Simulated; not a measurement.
Geometry optimisation, DFT r2SCAN, scalar-relativistic, plane waves, PAW.

Input:

```yaml
accuracy: low
crystal:
  lattice:
    - [7.495998, 0.0, 0.0]
    - [0.0, 7.495998, 0.0]
    - [0.0, 0.0, 7.495998]
  atoms:
    - { symbol: C, position: [0.6680551, 0.674534, 0.6665193] }
    - { symbol: C, position: [0.6562668, 0.7379833, 0.8325047] }
    - { symbol: H, position: [0.5507472, 0.6342022, 0.5919887] }
    - { symbol: H, position: [0.7954334, 0.6606621, 0.5992518] }
    - { symbol: H, position: [0.5288884, 0.7518551, 0.8997722] }
    - { symbol: H, position: [0.7735747, 0.7783151, 0.9070353] }
    - { symbol: C, position: [0.7620335, 0.2510804, 0.6542828] }
    - { symbol: C, position: [0.8649982, 0.1136545, 0.6070775] }
    - { symbol: H, position: [0.818367, 0.3790749, 0.691519] }
    - { symbol: H, position: [0.6177393, 0.2404862, 0.657373] }
    - { symbol: H, position: [1.0092923, 0.1242487, 0.6039873] }
    - { symbol: H, position: [0.8086647, -0.01434, 0.5698412] }
    - { symbol: C, position: [0.1636381, 0.2645107, 0.3549495] }
    - { symbol: C, position: [0.0500232, 0.3206631, 0.2298315] }
    - { symbol: H, position: [0.2830406, 0.3391641, 0.3883036] }
    - { symbol: H, position: [0.1412945, 0.1418875, 0.4284811] }
    - { symbol: H, position: [0.0723667, 0.4432863, 0.1562998] }
    - { symbol: H, position: [-0.0693794, 0.2460097, 0.1964773] }
    - { symbol: S, position: [0.1341035, 0.9546978, 0.9821505] }
    - { symbol: O, position: [0.0682209, 1.1352225, 0.9387951] }
    - { symbol: O, position: [0.132987, 0.8142568, 0.8440039] }
    - { symbol: S, position: [0.2930958, 0.6825235, 0.3266131] }
    - { symbol: O, position: [0.0978212, 0.6564997, 0.3266332] }
    - { symbol: O, position: [0.4033372, 0.5964481, 0.1878787] }
    - { symbol: S, position: [0.594577, 0.2048862, 0.0652676] }
    - { symbol: O, position: [0.5392279, 0.3427194, -0.064146] }
    - { symbol: O, position: [0.6437372, 0.0250119, 0.0017234] }
basis:
  ecutwfc: 500.0
kpoints:
  mp_grid: { grid: [1, 1, 1] }
hamiltonian:
  xc: r2scan
scf:
  occupations: { method: fermi_dirac, width: 0.05 }
  lower_state_search: "off"
relax:
  f_tol: 0.3
  max_steps: 15
  adjacent_minimum: "off"
```

Run as:

```bash
$ dft run input.yaml --threads 1 --pin off --max-ram 3072MiB --backend cpu --events-out ev --progress --plain --runs-dir out
```

Problem. Where does it end, and by what steps?

Solution. It did not converge within its limit. Limits of this set-up: coarse k mesh, low accuracy level. After 14 steps the energy has fallen by 1.988 eV; H12 moved furthest, 1.26 Å.

| step | energy less start (eV) | largest force component (eV/Å) | accepted |
| --- | --- | --- | --- |
| 0 | 0.0000 | 2.495 | yes |
| 1 | -0.6376 | 1.769 | yes |
| 2 | -1.0538 | 1.513 | yes |
| 3 | -1.3177 | 1.332 | yes |
| 4 | -1.4674 | 1.436 | yes |
| 5 | -1.6060 | 1.066 | yes |
| 6 | -1.7284 | 1.126 | yes |
| 7 | -1.8199 | 0.414 | yes |
| 8 | -1.8576 | 1.224 | yes |
| 9 | -1.8411 | 1.610 | no |
| 10 | -1.8960 | 0.501 | yes |
| 11 | -1.9258 | 0.312 | yes |
| 12 | -1.9628 | 0.645 | yes |
| 13 | -1.9626 | 1.020 | no |
| 14 | -1.9878 | 0.375 | yes |

```xyz
27
Lattice="7.4960 0.0000 0.0000 0.0000 7.4960 0.0000 0.0000 0.0000 7.4960" Properties=species:S:1:pos:R:3
C 5.180 5.033 5.278
C 5.116 5.392 6.552
H 4.340 4.544 4.797
H 6.063 5.197 4.671
H 4.230 5.219 7.148
H 5.946 5.879 7.051
C 5.450 1.786 4.557
C 5.750 0.586 4.071
H 6.198 2.423 5.016
H 4.442 2.184 4.500
H 6.757 0.187 4.126
H 5.007 -0.042 3.592
C 1.796 1.990 2.973
C 0.960 2.094 1.947
H 2.700 2.588 3.027
H 1.606 1.320 3.806
H 1.142 2.782 1.128
H 0.058 1.495 1.897
S 1.191 7.019 6.797
O 0.806 8.294 6.248
O 1.469 5.944 5.877
S 1.966 5.825 2.746
O 0.538 6.003 2.625
O 2.628 5.099 1.685
S 4.343 1.778 0.132
O 3.340 2.656 -0.408
O 3.942 0.423 0.439
```

The run took 2.7 min on 1 thread of Intel(R) Xeon(R) 6975P-C (Granite Rapids), with other jobs on the host, peak memory 0.91 GiB.
